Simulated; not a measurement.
All-electron atom: Lv in [Rn] 5f14 6d10 7s2 7p4 (a chosen configuration; the ground configuration is not known). All-electron calculation, Dirac Kohn-Sham, PBE, spin-unpolarised, spherical densities, point nucleus; open shells fill j = l - 1/2 first. Program: a radial shooting solver on a logarithmic mesh with Libxc functionals.

Radial electron density D(r) = 4 pi r^2 rho(r):

r (bohr),D(r) (e/bohr)
0.0005084,55.99
0.0007058,75.68
0.0009719,99.76
0.001349,129.2
0.001858,160.8
0.002579,192.1
0.003552,215.2
0.004931,223.5
0.006791,212.8
0.009427,190.7
0.01298,180.1
0.01788,199.2
0.02482,232.0
0.03418,228.8
0.04744,198.8
0.06534,218.9
0.0907,239.9
0.1249,183.7
0.1734,183.8
0.2388,170.2
0.3315,90.35
0.4565,82.88
0.6337,60.96
0.8727,32.92
1.211,18.98
1.668,9.892
2.316,4.093
3.189,1.455
4.427,0.4327
6.097,0.09447
8.464,0.01022
11.66,0.0004237

D(r) has 5 maxima, at r = 0.00481, 0.0287, 0.0844, 0.199, 0.456 bohr, and minima at 0.0126, 0.0506, 0.145, 0.389 bohr, inside which lie 2.32, 10.44, 30.33, 63.85 electrons.

Timing: the calculation behind this took 0.33 s of wall time on one thread (processor not recorded).
